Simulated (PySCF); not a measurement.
Zero-point energy (kcal/mol) of eight silicon and germanium compounds: PBE-D3(BJ) beside B3LYP-D3(BJ), computed with PySCF for isolated molecules in the bases named; differences from unrounded values. The eight are the first of their class met in an unordered collection, after screening for sound electronic states; none was chosen by its value. Each level has its own optimised geometry.

| molecule | basis | B3LYP-D3(BJ) |
|---|---|---|
| C3H8OSi2, SMILES [SiH2]1[C@H](OC=C1)[SiH3] | def2-SVP | 60.54 |
| CH8N2Si3, SMILES N[Si@@H]1N=C([SiH3])[SiH2]1 | def2-SVP | 54.39 |
| Ge(F)(Cl)2(Me) (CH3Cl2FGe), SMILES [CH3][Ge]([F])([Cl])[Cl] | def2-SVP | 26.13 |
| ClH6NSi2, SMILES N[SiH2][SiH2]Cl | def2-SVP | 38.70 |
| C2H5FO2Si, SMILES F[Si@@H](C)OC=O | def2-SVP | 45.80 |
| Ge(AsH2)(F)3 (AsF₃GeH₂), SMILES [F][Ge]([F])([F])[AsH2] | def2-SVP | 14.47 |
| CH10O2Si3, SMILES C[Si@H](O)O[SiH2][SiH3] | def2-SVP | 67.27 |
| CH₈Cl₂Si₃, SMILES [SiH3]C[Si]([SiH3])(Cl)Cl | def2-SVP | 50.92 |

Task: Estimate the PBE-D3(BJ) values and say how PBE-D3(BJ) differs from B3LYP-D3(BJ) over the set. (An estimate is asked for; the answer gives what the named calculation found.)

Result: 
```csv
molecule,PBE-D3(BJ),difference
"C3H8OSi2, SMILES [SiH2]1[C@H](OC=C1)[SiH3]",58.66,-1.88
"CH8N2Si3, SMILES N[Si@@H]1N=C([SiH3])[SiH2]1",52.62,-1.77
"Ge(F)(Cl)2(Me) (CH3Cl2FGe), SMILES [CH3][Ge]([F])([Cl])[Cl]",25.47,-0.66
"ClH6NSi2, SMILES N[SiH2][SiH2]Cl",37.66,-1.05
"C2H5FO2Si, SMILES F[Si@@H](C)OC=O",44.47,-1.33
"Ge(AsH2)(F)3 (AsF₃GeH₂), SMILES [F][Ge]([F])([F])[AsH2]",13.99,-0.47
"CH10O2Si3, SMILES C[Si@H](O)O[SiH2][SiH3]",65.31,-1.96
"CH₈Cl₂Si₃, SMILES [SiH3]C[Si]([SiH3])(Cl)Cl",49.36,-1.56
```
PBE-D3(BJ) lies below B3LYP-D3(BJ) in 8 and above it in 0 of the eight; the mean signed difference is -1.33 and the largest -1.96 kcal/mol.
